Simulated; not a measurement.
The structure below was handed to an optimiser as a first guess. C2H8AlN (intended: SMILES NC[CH2][AlH2]), positions of C2 and Al4 exchanged.

```xyz
12

N     -1.9837     0.7107     0.1088
C      2.0258    -0.7408     0.0880
C      0.2667    -0.0499    -0.5702
Al    -0.6999     0.2056     0.5902
H     -2.3945     0.0127    -0.5533
H     -1.8202     1.5963    -0.4233
H     -0.2592     0.9492     1.2896
H     -0.8715    -0.7389     1.1512
H     -0.1619    -0.8029    -1.2649
H      0.4527     0.8935    -1.1260
H      2.5495    -2.1716    -0.3895
H      2.8961     0.1361     1.0993
```
Charge 0, spin multiplicity 1.

The numbers are results of PBE0/def2-TZVP, restricted as run, not measurements.

After 38 energy evaluations the energy has fallen by 518.2 kcal/mol and it ends as a unit of AlH4N + C2H4 held by two equal long contacts, C2···Al4 and C3···Al4, of 2.62 Å (a π complex with ethene bound side-on to Al), SMILES [CH2][CH2].[NH2][AlH2]. Against the start: No longer counted as bonds: C3–Al4 (1.53 → 2.62 Å). Newly counted as bonds: C2–C3 (2.00 → 1.33 Å), C2–H11 (1.60 → 1.08 Å), C2–H12 (1.60 → 1.08 Å). The end point (Cs): minimum.

Final geometry:
```xyz
12

N     -2.0164     0.1008    -0.0892
C      1.2811    -0.9438    -0.2203
C      1.3674     0.2523    -0.8050
Al    -0.5946     0.4909     0.9161
H     -2.5683    -0.7364    -0.0008
H     -2.4626     0.7420    -0.7243
H     -0.0738     1.9947     0.8966
H     -0.2524    -0.4971     2.1160
H      0.7122     0.5276    -1.6247
H      2.1070     0.9837    -0.5015
H      0.5531    -1.6792    -0.5460
H      1.9471    -1.2356     0.5831
```

The intended structure (SMILES NC[CH2][AlH2]) lies 11.8 kcal/mol higher at this level. Bonds are judged by distance (1.2 times the sum of covalent radii, 1.32 for bridging hydrogen, 1.5 where pieces are held stiffly; atoms across a flat four-ring of two O, N, S or halogen bridges, and doubly bridged s-block atoms, are not joined).
